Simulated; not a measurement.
Born–Oppenheimer molecular dynamics of H$_{8}$N$_{2}$OSi (12 atoms, charge 0, multiplicity 1). It starts from a rough guess of a transition structure, not a stationary point.

All numbers below come from an electronic-structure code, UKS B3LYP/6-31G.

- ensemble: NVE (velocity Verlet)
- time step: 0.5 fs
- steps asked: 150
- starting velocities drawn for: 100 K
- seed: 786814

Frames 0.5 fs apart, positions in Å, forces in eV/Å.

Velocities at 20.0 fs (Å/ps):

```
Si -6.21 2.46 -2.82
O 6.98 -2.31 0.49
H -0.88 -9.11 -17.62
H 9.68 10.88 9.97
N 1.17 -2.81 1.94
H 28.78 2.23 14.43
N -0.67 2.21 -0.87
H -12.06 -29.27 25.68
H -0.72 23.83 2.01
H -3.66 3.99 5.26
H 17.50 -13.04 9.26
H 16.81 -13.05 6.87
```

```xyz
12
Properties=species:S:1:pos:R:3:forces:R:3 time_fs=20.0 energy_less_start_eV=-0.272 T=311
Si 0.435 -0.548 0.077 -1.11 -0.25 1.12
O -1.395 -0.231 -0.465 0.43 -0.45 -0.16
H 0.558 -1.836 -0.719 -0.03 0.04 -0.12
H 1.950 -0.366 0.405 -0.27 0.23 -0.15
N -0.137 -0.506 1.787 0.66 0.60 -0.04
H -0.494 1.237 -1.114 -5.06 0.20 -0.74
N 0.431 1.222 -0.969 5.68 -0.03 0.69
H -1.861 -0.943 -0.953 0.14 0.09 0.26
H 0.402 -0.177 2.597 0.01 -0.46 -0.70
H -1.131 -0.428 1.935 -0.28 -0.13 -0.16
H 0.997 1.221 -1.807 0.00 -0.28 -0.45
H 0.812 1.944 -0.378 -0.16 0.44 0.46
12
Properties=species:S:1:pos:R:3:forces:R:3 time_fs=20.5 energy_less_start_eV=-0.216 T=270
Si 0.431 -0.547 0.076 -0.95 -0.38 1.11
O -1.392 -0.232 -0.465 0.21 -0.71 -0.34
H 0.558 -1.840 -0.728 -0.02 0.15 -0.04
H 1.954 -0.361 0.410 -0.37 0.20 -0.19
N -0.137 -0.507 1.788 0.57 0.67 0.07
H -0.486 1.239 -1.108 -5.70 0.27 -0.89
N 0.431 1.223 -0.970 6.43 -0.06 0.82
H -1.867 -0.957 -0.940 0.32 0.37 0.42
H 0.402 -0.166 2.598 -0.04 -0.52 -0.79
H -1.133 -0.426 1.937 -0.14 -0.14 -0.18
H 1.005 1.214 -1.803 -0.10 -0.27 -0.42
H 0.820 1.938 -0.373 -0.20 0.43 0.43
12
Properties=species:S:1:pos:R:3:forces:R:3 time_fs=21.0 energy_less_start_eV=-0.241 T=288
Si 0.428 -0.545 0.074 -0.79 -0.48 1.09
O -1.388 -0.233 -0.465 0.01 -0.92 -0.48
H 0.557 -1.844 -0.737 -0.01 0.25 0.04
H 1.958 -0.355 0.414 -0.46 0.17 -0.22
N -0.136 -0.508 1.789 0.42 0.71 0.11
H -0.491 1.241 -1.104 -5.25 0.28 -0.86
N 0.433 1.224 -0.970 6.10 -0.07 0.80
H -1.872 -0.971 -0.926 0.46 0.60 0.54
H 0.401 -0.155 2.596 -0.05 -0.55 -0.81
H -1.135 -0.425 1.939 0.01 -0.16 -0.20
H 1.014 1.206 -1.800 -0.20 -0.24 -0.38
H 0.828 1.933 -0.368 -0.23 0.40 0.37
12
Properties=species:S:1:pos:R:3:forces:R:3 time_fs=21.5 energy_less_start_eV=-0.326 T=351
Si 0.425 -0.544 0.073 -0.63 -0.54 1.07
O -1.385 -0.235 -0.465 -0.16 -1.06 -0.58
H 0.557 -1.848 -0.746 -0.01 0.35 0.12
H 1.960 -0.348 0.418 -0.54 0.14 -0.24
N -0.135 -0.509 1.790 0.24 0.72 0.09
H -0.509 1.243 -1.102 -3.90 0.25 -0.70
N 0.435 1.226 -0.970 4.85 -0.05 0.67
H -1.876 -0.983 -0.910 0.56 0.77 0.61
H 0.401 -0.147 2.592 -0.02 -0.55 -0.77
H -1.138 -0.423 1.941 0.15 -0.18 -0.22
H 1.022 1.198 -1.798 -0.28 -0.20 -0.34
H 0.835 1.929 -0.363 -0.26 0.37 0.29
12
Properties=species:S:1:pos:R:3:forces:R:3 time_fs=22.0 energy_less_start_eV=-0.415 T=417
Si 0.421 -0.543 0.072 -0.47 -0.58 1.04
O -1.381 -0.236 -0.465 -0.28 -1.13 -0.63
H 0.556 -1.851 -0.755 -0.01 0.43 0.18
H 1.962 -0.341 0.421 -0.59 0.11 -0.26
N -0.134 -0.510 1.791 0.04 0.71 0.01
H -0.536 1.246 -1.101 -2.15 0.17 -0.47
N 0.438 1.227 -0.970 3.19 -0.02 0.50
H -1.878 -0.994 -0.893 0.61 0.86 0.62
H 0.400 -0.139 2.587 0.04 -0.53 -0.67
H -1.140 -0.423 1.942 0.28 -0.19 -0.22
H 1.029 1.190 -1.797 -0.35 -0.15 -0.29
H 0.841 1.926 -0.356 -0.29 0.32 0.20
12
Properties=species:S:1:pos:R:3:forces:R:3 time_fs=22.5 energy_less_start_eV=-0.464 T=455
Si 0.418 -0.542 0.071 -0.32 -0.59 1.01
O -1.378 -0.238 -0.465 -0.36 -1.10 -0.64
H 0.556 -1.852 -0.763 -0.02 0.49 0.24
H 1.961 -0.334 0.424 -0.63 0.07 -0.28
N -0.134 -0.511 1.792 -0.16 0.66 -0.14
H -0.569 1.250 -1.102 -0.47 0.07 -0.25
N 0.442 1.228 -0.970 1.58 0.02 0.37
H -1.879 -1.002 -0.875 0.60 0.88 0.59
H 0.400 -0.133 2.580 0.13 -0.47 -0.52
H -1.141 -0.423 1.942 0.38 -0.20 -0.22
H 1.036 1.181 -1.796 -0.41 -0.09 -0.25
H 0.847 1.924 -0.349 -0.31 0.26 0.08
12
Properties=species:S:1:pos:R:3:forces:R:3 time_fs=23.0 energy_less_start_eV=-0.460 T=453
Si 0.415 -0.541 0.070 -0.18 -0.57 0.98
O -1.374 -0.240 -0.465 -0.38 -0.99 -0.61
H 0.555 -1.853 -0.771 -0.02 0.54 0.29
H 1.960 -0.326 0.426 -0.65 0.04 -0.28
N -0.133 -0.512 1.793 -0.35 0.58 -0.34
H -0.602 1.254 -1.103 0.89 -0.05 -0.07
N 0.446 1.229 -0.970 0.27 0.06 0.28
H -1.879 -1.008 -0.855 0.53 0.82 0.51
H 0.399 -0.128 2.571 0.24 -0.40 -0.32
H -1.142 -0.423 1.942 0.43 -0.20 -0.20
H 1.041 1.172 -1.796 -0.45 -0.03 -0.20
H 0.852 1.922 -0.342 -0.34 0.20 -0.04
12
Properties=species:S:1:pos:R:3:forces:R:3 time_fs=23.5 energy_less_start_eV=-0.417 T=421
Si 0.411 -0.540 0.070 -0.05 -0.54 0.95
O -1.371 -0.242 -0.465 -0.34 -0.80 -0.54
H 0.554 -1.852 -0.778 -0.02 0.57 0.32
H 1.956 -0.319 0.427 -0.65 0.01 -0.28
N -0.132 -0.513 1.794 -0.50 0.48 -0.57
H -0.634 1.258 -1.105 1.89 -0.16 0.07
N 0.450 1.230 -0.969 -0.70 0.09 0.24
H -1.878 -1.012 -0.834 0.40 0.68 0.39
H 0.400 -0.124 2.562 0.37 -0.31 -0.10
H -1.141 -0.423 1.942 0.44 -0.19 -0.17
H 1.046 1.163 -1.796 -0.48 0.04 -0.14
H 0.857 1.921 -0.335 -0.35 0.14 -0.16
12
Properties=species:S:1:pos:R:3:forces:R:3 time_fs=24.0 energy_less_start_eV=-0.355 T=373
Si 0.408 -0.539 0.069 0.06 -0.50 0.93
O -1.368 -0.244 -0.466 -0.26 -0.54 -0.45
H 0.553 -1.850 -0.784 -0.02 0.58 0.35
H 1.952 -0.311 0.428 -0.64 -0.02 -0.28
N -0.131 -0.513 1.795 -0.60 0.37 -0.81
H -0.660 1.261 -1.106 2.58 -0.25 0.16
N 0.454 1.231 -0.969 -1.38 0.11 0.23
H -1.875 -1.015 -0.812 0.22 0.46 0.25
H 0.401 -0.120 2.553 0.49 -0.21 0.12
H -1.140 -0.425 1.941 0.40 -0.18 -0.13
H 1.049 1.154 -1.797 -0.50 0.10 -0.09
H 0.860 1.920 -0.328 -0.36 0.08 -0.28
12
Properties=species:S:1:pos:R:3:forces:R:3 time_fs=24.5 energy_less_start_eV=-0.291 T=325
Si 0.404 -0.538 0.068 0.16 -0.45 0.92
O -1.364 -0.247 -0.466 -0.13 -0.23 -0.34
H 0.553 -1.847 -0.789 -0.02 0.58 0.37
H 1.945 -0.304 0.428 -0.61 -0.05 -0.27
N -0.131 -0.514 1.796 -0.64 0.26 -1.03
H -0.681 1.264 -1.107 3.02 -0.32 0.23
N 0.458 1.232 -0.969 -1.84 0.11 0.23
H -1.872 -1.016 -0.789 0.01 0.19 0.10
H 0.403 -0.117 2.544 0.59 -0.13 0.31
H -1.137 -0.426 1.939 0.31 -0.17 -0.08
H 1.051 1.145 -1.798 -0.51 0.16 -0.04
H 0.863 1.919 -0.322 -0.35 0.03 -0.38
12
Properties=species:S:1:pos:R:3:forces:R:3 time_fs=25.0 energy_less_start_eV=-0.240 T=286
Si 0.401 -0.538 0.068 0.24 -0.41 0.91
O -1.361 -0.249 -0.466 0.02 0.10 -0.24
H 0.552 -1.842 -0.794 -0.01 0.56 0.37
H 1.938 -0.297 0.427 -0.56 -0.07 -0.26
N -0.130 -0.514 1.796 -0.60 0.17 -1.21
H -0.694 1.266 -1.107 3.28 -0.36 0.26
N 0.461 1.233 -0.969 -2.15 0.10 0.23
H -1.869 -1.018 -0.766 -0.22 -0.10 -0.04
H 0.407 -0.115 2.536 0.66 -0.07 0.46
H -1.134 -0.428 1.938 0.19 -0.15 -0.02
H 1.052 1.136 -1.799 -0.50 0.22 0.00
H 0.865 1.918 -0.316 -0.34 0.00 -0.46
12
Properties=species:S:1:pos:R:3:forces:R:3 time_fs=25.5 energy_less_start_eV=-0.212 T=265
Si 0.398 -0.537 0.067 0.31 -0.37 0.91
O -1.358 -0.251 -0.467 0.15 0.40 -0.15
H 0.551 -1.835 -0.797 -0.01 0.52 0.37
H 1.929 -0.290 0.426 -0.50 -0.09 -0.24
N -0.130 -0.515 1.797 -0.48 0.12 -1.32
H -0.700 1.267 -1.107 3.41 -0.36 0.27
N 0.464 1.234 -0.968 -2.36 0.06 0.23
H -1.867 -1.019 -0.744 -0.43 -0.38 -0.16
H 0.413 -0.112 2.528 0.67 -0.04 0.53
H -1.131 -0.431 1.936 0.04 -0.12 0.05
H 1.052 1.128 -1.800 -0.48 0.27 0.03
H 0.866 1.918 -0.312 -0.32 -0.01 -0.52
```

Of the whole run (75 fs, mean temperature of the second half 315 K): The conserved energy stayed within 0.51 meV per atom of its start (net change -0.0066 meV per atom), so the integration is sound. The system heated up, since it started high on the potential surface and ran downhill. A run of 0.075 ps of so small a system gives no equilibrium averages. The orbitals stay closed-shell, which can raise the energy where a bond breaks towards radicals; this wasn't checked here. Limits of this set-up: no polarisation functions.

Time of the run: 14 min on 1 thread of Intel(R) Xeon(R) Platinum 8259CL CPU @ 2.50GHz (Skylake/Cascade Lake), with other jobs on the host, peak memory 0.19 GiB.
